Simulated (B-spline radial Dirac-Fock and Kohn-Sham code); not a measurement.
# Compton profile of Np³²⁺

System: Np³²⁺ in the configuration [Kr] 4d10 4f14 5s1.

Input of the calculation (task.json; shells as n, l, electrons):

```json
{"items": [{
  "Z": 93,
  "q": 32,
  "cfg": [[1, 0, 2], [2, 0, 2], [2, 1, 6], [3, 0, 2], [3, 1, 6], [3, 2, 10], [4, 0, 2], [4, 1, 6], [4, 2, 10], [4, 3, 14], [5, 0, 1]],
  "A": 237,
  "rrms": 5.7436,
  "do": ["scatter"],
  "s": [0.0, 0.05, 0.1, 0.15, 0.2, 0.25, 0.3, 0.35, 0.4, 0.45, 0.5, 0.6, 0.7, 0.8, 0.9, 1.0, 1.1, 1.2, 1.4, 1.6, 1.8, 2.0, 2.5, 3.0, 3.5, 4.0, 5.0, 6.0],
  "pz": [0, 0.1, 0.14, 0.19, 0.26, 0.35, 0.48, 0.66, 0.9, 1.2, 1.7, 2.3, 3.2, 4.3, 5.9, 8.1, 11.0, 15.0, 21.0, 29.0, 39.0],
  "hv_scatter": [1000, 2000, 8047.8, 10000, 17479.3, 20000, 200000, 1000000]
}]}
```

Run with: `python xray_run.py task.json out`

Model: the impulse approximation on Dirac-Fock densities. Program: a B-spline atomic structure program. pz is in atomic units of momentum; subshell profiles are per electron, for a selection of subshells; open shells are spread over both j values by their weights.

```csv
pz,J total,J 2s1/2,J 2p3/2,J 4p1/2,J 5s1/2
0,2.786,0.0262,0.0150,0.0700,0.193
0.35,2.778,0.0262,0.0150,0.0700,0.188
0.48,2.772,0.0262,0.0150,0.0700,0.184
0.66,2.760,0.0262,0.0150,0.0700,0.175
0.9,2.739,0.0262,0.0150,0.0700,0.161
1.2,2.707,0.0261,0.0150,0.0699,0.140
1.7,2.643,0.0260,0.0150,0.0694,0.102
2.3,2.560,0.0258,0.0150,0.0681,0.0633
3.2,2.434,0.0255,0.0150,0.0637,0.0330
4.3,2.261,0.0249,0.0150,0.0543,0.0275
5.9,1.929,0.0237,0.0150,0.0360,0.0218
8.1,1.421,0.0217,0.0149,0.0151,0.00671
11,0.9190,0.0186,0.0146,0.00562,0.00393
15,0.5401,0.0140,0.0137,0.00492,0.00208
21,0.2790,0.00796,0.0115,0.00227,0.000410
29,0.1355,0.00312,0.00800,0.000426,0.000328
39,0.06450,0.00100,0.00435,0.000289,0.000105
```

J(0) = 2.786. The 4f7/2 subshell gives the largest part, 13 %.

Mean momentum ⟨p⟩ by subshell (a.u.): 1s1/2 114, 2s1/2 40.4, 2p1/2 52.4, 2p3/2 41.9, 3s1/2 20.0, 3p1/2 23.8, 3p3/2 20.7, 3d3/2 24.8, 3d5/2 23.9, 4s1/2 10.8, 4p1/2 12.2, 4p3/2 10.9, 4d3/2 12.4, 4d5/2 12.0, 4f5/2 13.2, 4f7/2 13.0, 5s1/2 6.38.
